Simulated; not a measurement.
Consider the substitution at a C–Zn bond: `C/C(F)=[CH]\[ZnH]` + H–F → `C/C(F)=C\F` + `[ZnH2]`.

Isolated molecules relaxed with PBE0-D4/def2-TZVP; ΔE leaves out vibrations. CBS: MP2 limit from def2 TZ/QZ plus the TZ coupled-cluster correction, frozen cores. This one scheme is used for every species. Double bonds are as drawn, so ΔE can hold a change between cis and trans. Functionals use def2-TZVPP. B3LYP here is the variant with VWN-RPA as its local correlation; programs differ in this. Scalar relativity is left out up to krypton.

CCSD(T)/CBS gives +108.9 kJ/mol.

(1) Another level gave +86.0 kJ/mol. Which?
A. ωB97X-V/def2-TZVPP
B. HF/def2-TZVPP
C. r2SCAN/def2-TZVPP
D. B3LYP/def2-TZVPP

Largest T1 diagnostic among the species: 0.016.

## Answers

(1) A. ωB97X-V 86.0, r2SCAN 90.7, HF/def2-TZVPP 72.6, B3LYP 81.1 kJ/mol.

The D4 term adds +5.8 kJ/mol with B3LYP and +3.2 kJ/mol with PBE0; it sums over pairs of atoms, weighted by their polarisabilities, and B3LYP, whose exchange is more repulsive, gets the larger term. In def2-TZVPP, CCSD(T) changes the Hartree–Fock value by +29.8 kJ/mol (the triples alone add +3.8 kJ/mol) and MP2 changes it by +48.0 kJ/mol.

CCSD(T)/CBS has its own doubt, a few kJ/mol, so smaller differences from it don't rank the levels.

Wall-clock times of runs on species here (2 to 10 atoms): PBE0-D4/def2-TZVPP single point (4 runs), 0.15 to 4.1 s each on 2 to 4 threads; CCSD(T)/def2-TZVPP single point (2 runs), 0.25 s to 1.7 min each on 2 threads. The processor was Arm Neoverse V1 (where recorded). Some hosts were shared, and the program was a development build.
